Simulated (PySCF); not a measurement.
An unknown gives this computed stick spectrum. The calculation used PySCF 2.14.0, density-fitted response routines, TDDFT CAM-B3LYP/def2-SVPD, vertical, gas phase, core orbitals frozen in the response. Geometries: GFN2-xTB, one conformer each. Relativistic effects are left out although some hold elements past zinc.

```
state  ν̃ (cm⁻¹)      f  main configurations (H = HOMO, L = LUMO)
   S1      45110  0.029                                 H→L (90%)
   S2      52510  0.019                  H→L+2 (56%), H→L+1 (18%)
   S3      53240  0.054                               H-1→L (71%)
   S4      54450  0.041    H→L+1 (48%), H→L+2 (25%), H-1→L+1 (9%)
   S5      56010  0.347                H-1→L+1 (64%), H→L+3 (15%)
   S6      57270  0.054    H→L+3 (35%), H-1→L+2 (18%), H-1→L (9%)
   S7      57920  0.091                H-1→L+2 (43%), H→L+3 (23%)
   S8      59650  0.030    H→L+6 (37%), H-1→L+3 (22%), H→L+4 (9%)
```

Triplets computed (Tamm–Dancoff): 4.35, 5.11, 5.95 eV.

Orbital energies (eV): HOMO-3 -10.47, HOMO-2 -10.40, HOMO-1 -8.62, HOMO -8.25, LUMO 0.61, LUMO+1 1.09, LUMO+2 1.14.

Question: Which structure fits?
A. `C=CC[SiH2][GeH2][NH2]`
B. `CN(C)[SiH2]C=O`
C. `CC(=O)N(C)[SiH3]`

Answer: A. Its S1 lies at 5.59 eV; the nearest of the others has S1 at 5.91 eV. S1 is HOMO→LUMO (90%). Löwdin shares by element: HOMO nitrogen 42%, germanium 16%, silicon 14%, carbon 5% or more (atoms not listed hold the other 23%); LUMO germanium 25%, silicon 15%, nitrogen 12%, hydrogen 9% or more (atoms not listed hold the other 39%). At the same level the other candidates give, for their lowest levels:
- `CN(C)[SiH2]C=O`: 3.17 eV (f 0.000); 4.75 eV (f 0.007); 6.10 eV (f 0.015); 6.36 eV (f 0.007); 6.63 eV (f 0.015); T1 2.48 eV; HOMO -8.07, LUMO -0.39 eV
- `CC(=O)N(C)[SiH3]`: 5.91 eV (f 0.000); 6.74 eV (f 0.011); 6.88 eV (f 0.108); 7.23 eV (f 0.019); 7.61 eV (f 0.010); T1 5.25 eV; HOMO -8.85, LUMO 0.92 eV

Shape of the structure used: `[CH2:1]=[CH:2][CH2:3][SiH2:4][GeH2:5][NH2:6]`: C1–C2–C3–Si4 -106°, C2–C3–Si4–Ge5 -49°, C3–Si4–Ge5–N6 -61°, H–N6–Ge5–Si4 63°, H–N6–Ge5–Si4 -64°.

Timing: 3 timed runs behind this (TDDFT CAM-B3LYP/def2-SVPD; inputs of 15 to 17 atoms) took 43 s to 2.6 min of wall time each, on one thread of various Arm Neoverse and Intel Xeon processors. The hosts were shared with other jobs.
